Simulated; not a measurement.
PBE against PBE0 for TiCl2(OH)2, multiplicity 1. Each level is taken at its own relaxed geometries (where no basis is named, def2-TZVP; DFT functionals carry a dispersion term only where D3 is named).

The structure compared is the lowest at PBE0 among those that both levels reach and that pass the checks made (modes over 15 cm⁻¹, clear bonding, no singlet with degenerate open orbitals and, where defined, T1 under 0.022 for singlets or 0.03 for open shells and <S²> within 0.1 of the pure value). Its geometry at PBE0:

```xyz
7

Ti     0.2666     0.0515     0.2442
Cl     0.0097    -0.1637     2.4189
Cl     2.4103    -0.0463    -0.2419
O     -0.4138     1.5902    -0.3018
H     -1.1097     1.8237    -0.9197
O     -0.5700    -1.2658    -0.5687
H     -0.5930    -2.2215    -0.6308
```
Charge 0, spin multiplicity 1.

```json
[
 {"quantity": "Cs saddle (mode on H atoms) above the Cs minimum (kcal/mol)", "PBE": "0.9", "PBE0": "0.8", "PBE − PBE0": "+0.1"},
 {"quantity": "mean Cl–Ti bond (Å)", "PBE": "2.216", "PBE0": "2.200", "PBE − PBE0": "+0.015"},
 {"quantity": "mean O–H bond (Å)", "PBE": "0.970", "PBE0": "0.959", "PBE − PBE0": "+0.012"},
 {"quantity": "mean O–Ti bond (Å)", "PBE": "1.789", "PBE0": "1.764", "PBE − PBE0": "+0.024"},
 {"quantity": "highest mode (cm⁻¹)", "PBE": "3776", "PBE0": "3935", "PBE − PBE0": "-159"},
 {"quantity": "harmonic zero-point energy (kcal/mol)", "PBE": "16.90", "PBE0": "17.62", "PBE − PBE0": "-0.72"}
]
```

Energy differences are electronic, without zero-point terms. The ab initio and DFT runs are restricted. Only some starts were tried; other isomers or loose complexes may lie lower. Modes are matched by rank, not by symmetry. 

PBE0 is itself an approximate functional, so these are differences between two approximations. Differences are taken before rounding.
Like structures have the same bonds, angles within 12° and torsions within 30°; open shells and d-metal species must also agree within 0.045 Å and 12 % in the top mode, and such a diatomic may not be both longer by over 0.015 Å and stiffer by over 3 % at one level, to screen out the grossest mismatches of electronic state.
Bonds are judged by distance (1.2 times the sum of covalent radii, 1.32 for bridging hydrogen, 1.5 where pieces are held stiffly; atoms across a flat four-ring of two O, N, S or halogen bridges, and doubly bridged s-block atoms, are not joined).
